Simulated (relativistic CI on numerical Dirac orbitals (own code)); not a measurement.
Level scheme of Th⁵⁸⁺

Computed by Dirac-Coulomb-Breit CI, separate exchange-only KLI orbitals for each configuration, QED by a radiative potential, unscaled Slater integrals (own radial code, finite nucleus).

Configuration list (outside the closed core [Ar] 3d10): 4s2.4p2, 4s.4p3, 4s2.4p.4d, 4p4, 4s2.4d2, 4s2.4p.4f, 4s.4p2.4d, 4s2.4f2, 4s.4p2.4f, 4p2.4d2, 4s2.4d.4f, 4p3.4d, 4s.4p.4d2, 4p2.4f2, 4p3.4f, 4s.4p.4d.4f. Levels of other configurations are missing.

The lowest level is 4s2.4p2 3P_0, with 68 % of that term; Hund's rules for 4s2.4p2 give 3P with J = 0, in agreement.

```
No.  Configuration  Term  J   E (Ry)    %  Lifetime (s)       jj configuration (%)
  1        4s2.4p2    3P  0   0.0000   68                            4p1/2^2 (100)
  2        4s2.4p2    3P  1  19.8533  100      8.37e-09          4p1/2 4p3/2 (100)
  3        4s2.4p2    1D  2  20.2740   65      1.04e-07           4p1/2 4p3/2 (99)
  4         4s.4p3   3P°  2  30.2150   47      2.05e-11              4s 4p3/2 (98)
  5         4s.4p3   3D°  1  31.6896   31      5.29e-13              4s 4p3/2 (94)
  6      4s2.4p.4d   3F°  2  35.3568   75      2.71e-11           4p1/2 4d3/2 (99)
  7      4s2.4p.4d   3D°  1  37.3242   49      1.37e-13           4p1/2 4d3/2 (94)
  8        4s2.4p2    3P  2  40.4530   65      2.23e-09               4p3/2^2 (99)
  9      4s2.4p.4d   3P°  2  40.5235   46      1.20e-12           4p1/2 4d5/2 (98)
 10      4s2.4p.4d   3F°  3  40.6128   50      1.63e-12           4p1/2 4d5/2 (99)
 11        4s2.4p2    1S  0  41.3644   68      2.08e-09               4p3/2^2 (99)
 12      4s.4p2.4d    3D  1  45.8343   45      8.91e-12      4s 4p1/2^2 4d3/2 (99)
 13      4s.4p2.4d    3D  2  46.2276   30      8.93e-12      4s 4p1/2^2 4d3/2 (98)
 14         4s.4p3   3D°  2  49.6328   49      1.14e-12      4s 4p1/2 4p3/2^2 (97)
 15         4s.4p3   3D°  3  50.5436   97      1.45e-12      4s 4p1/2 4p3/2^2 (97)
 16      4s.4p2.4d    3D  3  50.7397   35      1.53e-12      4s 4p1/2^2 4d5/2 (97)
 17         4s.4p3   3P°  0  51.1118   95      7.27e-13      4s 4p1/2 4p3/2^2 (95)
 18      4s.4p2.4d    3F  2  51.5508   27      1.43e-12      4s 4p1/2^2 4d5/2 (97)
 19         4s.4p3   3P°  1  51.9128   43      4.30e-13      4s 4p1/2 4p3/2^2 (95)
 20         4s.4p3   1D°  2  52.0547   70      2.98e-13      4s 4p1/2 4p3/2^2 (91)
 21         4s.4p3   3S°  1  52.2304   37      2.20e-13      4s 4p1/2 4p3/2^2 (98)
 22      4s2.4p.4d   3D°  2  56.8838   49      1.54e-13           4p3/2 4d3/2 (91)
 23      4s2.4p.4d   3F°  3  57.0312   47      2.23e-13           4p3/2 4d3/2 (96)
 24      4s2.4p.4d   3P°  0  57.0600   95      1.92e-13           4p3/2 4d3/2 (95)
 25      4s2.4p.4d   3P°  1  57.0620   54      1.81e-13           4p3/2 4d3/2 (94)
 26      4s2.4p.4f    3G  3  57.2340   72      1.99e-12           4p1/2 4f5/2 (98)
 27      4s2.4p.4f    3F  2  57.8525   46      1.98e-12           4p1/2 4f5/2 (98)
 28      4s2.4p.4f    3D  3  58.8758   51      2.36e-12           4p1/2 4f7/2 (97)
 29      4s2.4p.4f    3G  4  58.8953   42      3.17e-12           4p1/2 4f7/2 (98)
 30      4s2.4p.4d   3F°  4  59.9698   99      4.88e-09           4p3/2 4d5/2 (99)
 31      4s2.4p.4d   3P°  2  60.5087   44      2.11e-12           4p3/2 4d5/2 (97)
 32      4s2.4p.4d   3D°  3  61.7585   61      6.13e-13           4p3/2 4d5/2 (96)
 33      4s2.4p.4d   1P°  1  62.0673   63      9.63e-13           4p3/2 4d5/2 (97)
 34            4p4    3P  2  62.2958   58      3.59e-13               4p3/2^2 (86)
 35            4p4    1S  0  63.0970   55      3.76e-13               4p3/2^2 (85)
 36      4s.4p2.4d    5D  0  64.7325   81      3.39e-12  4s 4p1/2 4p3/2 4d3/2 (94)
 37      4s.4p2.4d    5D  1  64.7480   52      8.02e-12  4s 4p1/2 4p3/2 4d3/2 (99)
 38      4s.4p2.4d    5F  2  64.8140   43      1.59e-12  4s 4p1/2 4p3/2 4d3/2 (94)
 39      4s.4p2.4d    5F  3  65.0949   43      6.26e-12  4s 4p1/2 4p3/2 4d3/2 (97)
 40      4s.4p2.4d    3G  4  65.9393   31      1.47e-11  4s 4p1/2 4p3/2 4d3/2 (95)
 41      4s.4p2.4d    3F  2  66.6692   64      3.87e-13  4s 4p1/2 4p3/2 4d3/2 (93)
 42      4s.4p2.4d    3D  3  67.0119   31      2.08e-13  4s 4p1/2 4p3/2 4d3/2 (94)
 43      4s.4p2.4d    3P  1  67.0872   21      2.12e-13  4s 4p1/2 4p3/2 4d3/2 (97)
 44      4s.4p2.4d    3D  2  67.1829   30      1.71e-13  4s 4p1/2 4p3/2 4d3/2 (93)
 45      4s.4p2.4d    3D  1  67.3258   39      2.30e-13  4s 4p1/2 4p3/2 4d3/2 (97)
```

Energies count from the lowest computed level; ° marks odd parity; lifetimes are radiative, by E1, M1, E2, M2 decay to levels of this space only. Filled j subshells are mostly left out of the jj labels.

The mean weight of the leading LS term, summed over parents, in these 45 levels is 55 %, and that of the leading jj configuration (from the same eigenvectors) 96 %, so jj coupling describes them better and the LS labels are nominal.

At this charge energies of transitions that change n are usually good to better than 1 %, and those within a shell (Δn = 0) to a few per cent.

LS names give the leading component of a level, which can be under half, so a name can repeat, a term be missing and a line seem to break the LS rules.

The run behind this took 1.5 s (wall time) on one thread (processor not recorded).
